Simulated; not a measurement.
cis-Ni(mmp)2 (C10H22NiO4). Charge 0, multiplicity 1. Geometry r2SCAN-D4/def2-SVP.

```xyz
37

Ni    0.031   -0.027   -0.116
O     0.340   -1.580   -0.981
C     0.911   -2.463   -0.067
C     2.306   -1.990    0.382
C     1.000   -3.844   -0.719
C    -0.046   -2.521    1.131
O    -0.325   -1.135    1.467
C    -1.603   -0.949    2.064
H     2.927   -1.833   -0.512
H     2.229   -1.023    0.906
H     2.804   -2.716    1.048
H     1.674   -3.782   -1.587
H     0.007   -4.149   -1.085
H     1.385   -4.609   -0.025
H     0.348   -3.023    2.034
H    -0.991   -2.996    0.815
H    -1.730    0.126    2.243
H    -1.655   -1.499    3.019
H    -2.402   -1.303    1.389
O     0.345    0.991   -1.573
C    -0.492    2.102   -1.497
C    -1.975    1.704   -1.617
C    -0.108    3.074   -2.614
C    -0.222    2.752   -0.134
O    -0.290    1.666    0.830
C     0.521    1.883    1.978
H    -2.108    1.126   -2.544
H    -2.264    1.052   -0.776
H    -2.648    2.579   -1.635
H    -0.290    2.588   -3.583
H     0.965    3.310   -2.551
H    -0.692    4.009   -2.571
H    -0.940    3.533    0.175
H     0.806    3.157   -0.124
H     0.429    0.997    2.620
H     0.173    2.779    2.520
H     1.579    2.014    1.688
```

The 6-31G sets use Cartesian d functions. B3LYP takes the VWN-RPA correlation. Single mean-field runs in def2-TZVP are fitted with def2-universal-jkfit. The restricted singlet is unstable towards broken spin symmetry in Hartree–Fock (as tested in another run); at HF/6-31G, revPBE-D4/def2-TZVP, r2SCAN-D4/def2-TZVP, B3LYP-D4/6-31G and others this wasn't settled. The order of the spin states hangs on the level: the triplet lies 0.12 eV below the singlet at PBE0-D4/def2-TZVP, but 0.24 eV above it at revPBE-D4/def2-TZVP.

Estimate the orbital energies around the gap (eV) with HF/6-31G, revPBE-D4/def2-TZVP, r2SCAN-D4/def2-TZVP, B3LYP-D4/6-31G, BHLYP-D4/def2-TZVP.


| orbital | HF/6-31G | revPBE-D4/def2-TZVP | r2SCAN-D4/def2-TZVP | B3LYP-D4/6-31G | BHLYP-D4/def2-TZVP |
| --- | --- | --- | --- | --- | --- |
| HOMO−13 | -13.97 | -8.26 | -8.62 | -9.36 | -11.12 |
| HOMO−12 | -13.74 | -8.09 | -8.44 | -9.09 | -11.04 |
| HOMO−11 | -13.29 | -7.95 | -8.30 | -9.08 | -10.97 |
| HOMO−10 | -12.98 | -7.93 | -8.28 | -9.02 | -10.72 |
| HOMO−9 | -12.98 | -7.37 | -7.77 | -8.60 | -10.70 |
| HOMO−8 | -12.90 | -7.17 | -7.57 | -8.48 | -10.60 |
| HOMO−7 | -12.82 | -6.12 | -6.47 | -7.32 | -10.36 |
| HOMO−6 | -12.62 | -6.08 | -6.39 | -6.80 | -9.92 |
| HOMO−5 | -12.58 | -5.55 | -5.94 | -6.61 | -9.88 |
| HOMO−4 | -12.28 | -5.28 | -5.64 | -6.28 | -9.22 |
| HOMO−3 | -10.21 | -4.43 | -4.95 | -5.87 | -8.49 |
| HOMO−2 | -9.95 | -3.74 | -4.07 | -4.92 | -7.83 |
| HOMO−1 | -9.58 | -3.66 | -4.04 | -4.91 | -7.50 |
| HOMO | -9.46 | -3.46 | -3.87 | -4.70 | -7.31 |
| LUMO | 4.35 | -2.17 | -2.07 | -0.36 | 1.18 |
| LUMO+1 | 4.39 | -0.05 | 0.28 | 1.01 | 1.48 |
| LUMO+2 | 5.52 | 0.52 | 0.93 | 1.43 | 1.80 |
| LUMO+3 | 6.04 | 0.67 | 1.14 | 1.96 | 1.98 |
| LUMO+4 | 6.59 | 0.69 | 1.16 | 2.31 | 2.22 |
| LUMO+5 | 6.77 | 0.90 | 1.48 | 2.59 | 2.47 |

Run times: 5 timed runs behind this (inputs of 37 atoms) needed 1.6 to 5.5 s of wall time each (median 3 s), on one NVIDIA H100 GPU, with 2 threads of AMD EPYC 7R13. Among them: B3LYP-D4/6-31G single point, 2.4 s; BHLYP-D4/def2-TZVP single point, 3 s; revPBE-D4/def2-TZVP single point, 4.4 s; r2SCAN-D4/def2-TZVP single point, 5.5 s. Launch command: `dft run in.yaml --threads 2 --pin off --events-out ev --progress --plain --max-ram 22528MiB --backend cuda --devices 0, --max-vram 18GiB`. Each time covers all that its run computed. The hosts and some GPUs were shared, and the program was a development build.
